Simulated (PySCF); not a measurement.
Write Cartesian coordinates for `[O+]#[C-]->[W](<-[C-]#[O+])(<-[C-]#[O+])(<-[C-]#[O+])(<-[C-]#[O+])<-[C-]#[O+]` (W(CO)6) as optimised with PBE0-D3(BJ)/def2-SVP. (Singlet state.)

```
atom  x, y, z in Å
W1     0.0029   -0.0042    0.0018
C2    -0.0161   -0.0150    2.0741
O3    -0.0304   -0.0209    3.2159
C4     0.0196    0.0075   -2.0703
O5     0.0295    0.0152   -3.2121
C6     2.0754    0.0020    0.0203
O7     3.2172    0.0053    0.0312
C8    -2.0692   -0.0097   -0.0178
O9    -3.2110   -0.0139   -0.0311
C10    0.0024    2.0678    0.0120
O11   -0.0001    3.2096    0.0177
C12    0.0043   -2.0770   -0.0077
O13    0.0061   -3.2187   -0.0118
```

Orientation and origin are arbitrary. Atoms count from 1 in this order. All 6 C–O bonds measure 1.142 Å. All 6 C–W bonds measure 2.072 to 2.073 Å. W1 (tungsten bonded to 6 C) is octahedral (the three widest angles are 180.0°, 180.0° and 179.9°, the others run from 89.8° to 90.1°).

Bonds between heavy atoms (Å): W1–C2 2.072, W1–C4 2.072, W1–C6 2.073, W1–C8 2.072, W1–C10 2.072, W1–C12 2.073, C2–O3 1.142, C4–O5 1.142, C6–O7 1.142, C8–O9 1.142, C10–O11 1.142, C12–O13 1.142.

Method used: PBE0-D3(BJ)/def2-SVP geometry optimisation, gas phase, def2 core potentials past Kr in PySCF 2.14.0.

Point group: Oh (every atom within 0.08 Å of its image). Whether it is a minimum is left open (no frequencies).

Timing: the PBE0-D3(BJ)/def2-SVP geometry optimisation behind this (13 atoms in its input) took 2.6 min of wall time on 2 threads of Intel Xeon Platinum 8375C, with a peak memory of 1 GiB. The host was shared, so the time is rough.
